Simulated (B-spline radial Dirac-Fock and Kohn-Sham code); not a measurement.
**Two-hole binding energies of Sg⁴⁺**

System: seaborgium as Sg⁴⁺, [Rn] 5f14 6d2 (predicted ground configuration).

The run's input, task.json:

```json
{"items": [{
  "Z": 106,
  "q": 4,
  "cfg": [[1, 0, 2], [2, 0, 2], [2, 1, 6], [3, 0, 2], [3, 1, 6], [3, 2, 10], [4, 0, 2], [4, 1, 6], [4, 2, 10], [4, 3, 14], [5, 0, 2], [5, 1, 6], [5, 2, 10], [5, 3, 14], [6, 0, 2], [6, 1, 6], [6, 2, 2]],
  "A": 269,
  "rrms": 5.9666,
  "do": ["binding", "quiet", "double"]
}]}
```

Run with: `python xray_run.py task.json out`

These are calculated numbers from a B-spline atomic structure program; the model is ΔSCF Dirac-Fock with Breit, self-energy and vacuum polarisation, finite nucleus, configuration average. U is the two-hole binding energy less the two single-hole energies, the effective repulsion of the holes after relaxation. Each two-hole energy is an average over J within one jj subconfiguration.

| holes | E(a) (eV) | E(b) (eV) | E(ab) (eV) | U (eV) |
| --- | --- | --- | --- | --- |
| 1s⁻¹ 3d3/2⁻¹ | 164785.9 | 5685.2 | 170648.8 | 177.6 |
| 2s⁻¹ 3p1/2⁻¹ | 32868.4 | 8301.4 | ? | ? |
| 2s⁻¹ 3p3/2⁻¹ | 32868.4 | 6409.4 | 39428.7 | 150.9 |
| 2p1/2⁻¹ 3p3/2⁻¹ | 31836.1 | 6409.4 | 38406.4 | 160.9 |
| 2s⁻¹ 3d5/2⁻¹ | 32868.4 | 5343.6 | 38371.5 | 159.6 |
| 2p1/2⁻¹ 3d3/2⁻¹ | 31836.1 | 5685.2 | 37694.0 | 172.7 |
| 2p3/2⁻¹ 3s⁻¹ | 23967.0 | 8777.8 | 32908.9 | 164.2 |
| 2p3/2⁻¹ 3p1/2⁻¹ | 23967.0 | 8301.4 | 32450.4 | 182.1 |
| 3p1/2⁻¹ 3p3/2⁻¹ | 8301.4 | 6409.4 | 14822.5 | 111.7 |
| 3p3/2⁻² | 6409.4 | 6409.4 | 12923.0 | 104.2 |
| 4f5/2⁻¹ 4f7/2⁻¹ | 837.2 | 811.9 | 1698.6 | 49.5 |
| 5p3/2⁻² | 411.4 | 411.4 | 848.0 | 25.2 |
| 5d3/2⁻¹ 5d5/2⁻¹ | 267.4 | 246.4 | 538.0 | 24.2 |
| 5d5/2⁻² | 246.4 | 246.4 | 516.4 | 23.7 |

**Question.** Give the missing two-hole energy and U.

**Answer.** E(ab) = 41356.5 eV and U = 186.8 eV.
